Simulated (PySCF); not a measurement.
Peak assignment

Cartesian coordinates in Å; atom numbers follow the order of the lines, from 1:
```xyz
18

C    -2.412   -0.165    0.276
C    -0.931   -0.438    0.081
C    -0.223    0.335   -1.043
C     0.917    0.681   -0.065
Si    2.511   -0.316   -0.322
C     0.033    0.192    1.099
H    -2.983   -0.537   -0.573
H    -2.774   -0.656    1.177
H    -2.592    0.904    0.370
H    -0.764   -1.513   -0.010
H    -0.787    1.211   -1.362
H     0.049   -0.243   -1.925
H     1.142    1.749   -0.021
H     2.188   -1.744   -0.374
H     3.418   -0.063    0.800
H     3.133    0.092   -1.583
H     0.494   -0.492    1.810
H    -0.428    1.010    1.653
```

- shielding tensors at PBE0/pcSseg-1 (GIAO)
- structure optimised with GFN2-xTB
- program: PySCF 2.14.0 with density-fitted response routines
- no solvent, no relativistic terms, equivalent nuclei averaged, a single conformation

Scale: ¹³C (186.93 ppm), ¹H (31.72 ppm) vs TMS (reference shieldings calculated alike).

Problem. Assign these signals to the numbered atoms. ¹³C{¹H} NMR (computed): δ 32.2, 29.1, 25.2, 9.0.

Solution. 
32.2 → C3/C6, sp3 CH2 in a ring: a saturated carbon with 2 carbon neighbours and no heteroatom attached
29.1 → C2, sp3 CH in a ring: a saturated carbon with 3 carbon neighbours and no heteroatom attached
25.2 → C1, methyl carbon: aliphatic region, no heteroatom directly attached
9.0 → C4, sp3 CH bonded to Si: an electropositive neighbour leaves it electron-rich and shielded

Problem. Assign these signals to the numbered atoms. ¹H NMR (500 MHz, computed): δ 3.85 (d, 3H), 2.49 (m, 1H), 1.94 (m, 2H), 1.93 (m, 2H), 1.73 (m, 1H), 1.11 (d, 3H).

Solution. 
3.85 → H14/H15/H16, hydrogen on a silicon bonded to C
2.49 → H10, hydrogen on an sp3 CH in a ring
1.94 → H11/H18, hydrogen on an sp3 CH2 in a ring
1.93 → H12/H17, hydrogen on an sp3 CH2 in a ring
1.73 → H13, hydrogen on an sp3 CH bonded to Si
1.11 → H7/H8/H9, hydrogen on a methyl carbon: far from electronegative atoms and π systems

H11/H18 and H12/H17 lie closer than the usual error of such a calculation, so a measured spectrum could show them in the other order.

Shifts are as computed. Against solution values, carbons near 30 ppm lie about +3 ppm off and those near 130 ppm about +5 ppm. Of 1211 compounds with measured shifts, 218 miss one by over three times the rms of a fit or turn the order of signals round; such compounds aren't used in these exercises. Multiplicities follow the n + 1 count of equivalent neighbours, as no J values were calculated; m marks all less simple cases, F and P coupling included.

The PBE0/pcSseg-1 NMR shielding run behind this (18 atoms in its input) took 22 s of wall time on one thread (processor not recorded).
